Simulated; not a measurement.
Species: neutral palladium. Configuration: [Kr] 4d(up 5, down 5).

Method: scalar-relativistic Kohn-Sham, LDA (Slater exchange, Perdew-Wang correlation), spin-polarised, spherical densities, point nucleus; computed with a radial shooting solver on a logarithmic mesh with Libxc functionals.

Energy parts (eV):
total: -137176.216
kinetic: 142247.453
electron-nucleus: -331607.368
Hartree: 55968.746
exchange-correlation: -3785.048

Orbitals (lengths in bohr, moments of r in powers of bohr; <r^-3> diverges for s and p1/2; r(max) is where P^2 peaks):
orbital  occ.  eigenvalue (eV)  <r^-3>     <r^2>   r(max)
1s          2        -24135.76       -  0.001374  0.02068
2s          2        -3524.723       -   0.02261   0.1169
2p          6        -3162.241    3500   0.01779  0.09341
3s          2        -634.9597       -    0.1652   0.3422
3p          6        -515.8106   617.5    0.1671   0.3352
3d         10        -325.9455   84.11    0.1529   0.2819
4s          2         -85.4351       -     1.016   0.8500
4p          6         -51.3609   100.1     1.252   0.9086
4d         10          -4.3088   6.804     3.250    1.100

The highest occupied level is 4d at -4.309 eV. The density falls to 0.001 e/bohr^3 at r = 4.08 bohr. Summed over all electrons, <r^2> = 45.06 bohr^2, which gives a Langevin (diamagnetic) susceptibility term of -35.7 x 10^-6 cm^3/mol.

The run behind this took 2.9 s (wall time) on one thread (processor not recorded).
